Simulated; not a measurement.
Dispersion coefficients C6 (hartree bohr^6) between ground-configuration atoms and ions, from the Casimir-Polder integral (3/pi) of alpha_A(iw) alpha_B(iw). Calculated with a radial shooting solver on a logarithmic mesh with Libxc functionals: scalar-relativistic Kohn-Sham, LB94 model potential, spin-unpolarised, spherical densities, finite nucleus; Fermi nuclear charge, rms radius of each element as measured or else 0.836 A^(1/3) + 0.57 fm. Response by self-consistent Sternheimer equations with the Hartree and adiabatic LDA kernel, the relativistic mass of each level held fixed and spin-orbit coupling left out. For heavy and open-shell atoms this level of theory can miss by tens of per cent.

\begin{tabular}{lrrrrrrrr}
C6 & Tm3+ & Fm2+ & Cu & O & Rb & Re & Pt3+ & Sc+ \\ \hline
Tm3+ & 23.74 &  &  &  &  &  &  &  \\
Fm2+ & 39.58 & 66.57 &  &  &  &  &  &  \\
Cu & 47.69 & 84.83 & 148.4 &  &  &  &  &  \\
O & 17.93 & 30.70 & 42.98 & 14.81 &  &  &  &  \\
Rb & 114.2 & 210.9 & 451.2 & 110.8 & 1689 &  &  &  \\
Re & 90.95 & 161.4 & 277.5 & 81.82 & 825.2 & 520.5 &  &  \\
Pt3+ & 29.14 & 48.89 & 61.11 & 22.49 & 149.0 & 116.5 & 35.96 &  \\
Sc+ & 54.15 & 97.85 & 186.1 & 50.46 & 607.7 & 345.2 & 69.96 & 239.6 \\
\end{tabular}

Static polarisabilities (bohr^3): Tm3+ ([Xe] 4f12) 4.641, Fm2+ ([Rn] 5f12) 9.195, Cu ([Ar] 3d10 4s1) 27.05, O ([He] 2s2 2p4) 5.034, Rb ([Kr] 5s1) 154.8, Re ([Xe] 4f14 5d5 6s2) 47.42, Pt3+ ([Xe] 4f14 5d7) 6.231, Sc+ ([Ar] 3d1 4s1) 41.15. The combination rule 2 Ca Cb / ((alpha_b/alpha_a) Ca + (alpha_a/alpha_b) Cb) gives 56.09 for Cu-Pt3+, against 61.11 from the integral.

Time and hardware: 8 timed runs behind this needed 0.27 to 1.9 s of wall time each (median 1.1 s), on one thread (processor not recorded).
